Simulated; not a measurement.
Species: neutral plutonium. Configuration: [Rn] 5f6 7s2. All-electron calculation, scalar-relativistic Kohn-Sham, PBE, spin-polarised, spherical densities, finite nucleus; open shells are filled with parallel spins first (spin-orbit coupling, left out, can overturn this in heavy ions); Fermi nuclear charge, rms radius 5.8948 fm. Program: a radial shooting solver on a logarithmic mesh with Libxc functionals.

Normalised radial functions P(r) = r R(r), r in bohr:

| r | 6s up | 6s down |
|---|---|---|
| 0.001949 | 0.1034 | 0.1021 |
| 0.002685 | 0.1187 | 0.1172 |
| 0.003697 | 0.1306 | 0.1289 |
| 0.005132 | 0.1343 | 0.1326 |
| 0.007068 | 0.1229 | 0.1214 |
| 0.009733 | 0.0886 | 0.0875 |
| 0.01351 | 0.0234 | 0.0231 |
| 0.01861 | -0.0662 | -0.0653 |
| 0.02583 | -0.1599 | -0.1578 |
| 0.03557 | -0.2006 | -0.1980 |
| 0.04899 | -0.1276 | -0.1260 |
| 0.068 | 0.0750 | 0.0741 |
| 0.09365 | 0.2640 | 0.2606 |
| 0.129 | 0.2038 | 0.2011 |
| 0.179 | -0.1643 | -0.1624 |
| 0.2465 | -0.3905 | -0.3854 |
| 0.3422 | -0.0185 | -0.0177 |
| 0.4713 | 0.5213 | 0.5147 |
| 0.6491 | 0.3434 | 0.3356 |
| 0.901 | -0.5162 | -0.5139 |
| 1.241 | -1.0147 | -1.0059 |
| 1.723 | -0.7782 | -0.7823 |
| 2.372 | -0.3235 | -0.3352 |
| 3.267 | -0.0729 | -0.0796 |
| 4.535 | -0.0075 | -0.0089 |
| 6.245 | -0.0003 | -0.0004 |
| 8.6 | 0.0000 | 0.0000 |
| 11.94 | 0.0000 | 0.0000 |

6s up: eigenvalue -49.939 eV, 5 radial nodes at r = 0.0148, 0.0611, 0.157, 0.346, 0.748 bohr, <r> = 1.41 bohr, 90 % of the charge inside 2.01 bohr. 6s down: eigenvalue -46.707 eV, 5 radial nodes at r = 0.0148, 0.0611, 0.157, 0.345, 0.747 bohr, <r> = 1.43 bohr, 90 % of the charge inside 2.03 bohr.

Timing: the run behind this took 0.37 s of wall time on one thread (processor not recorded).
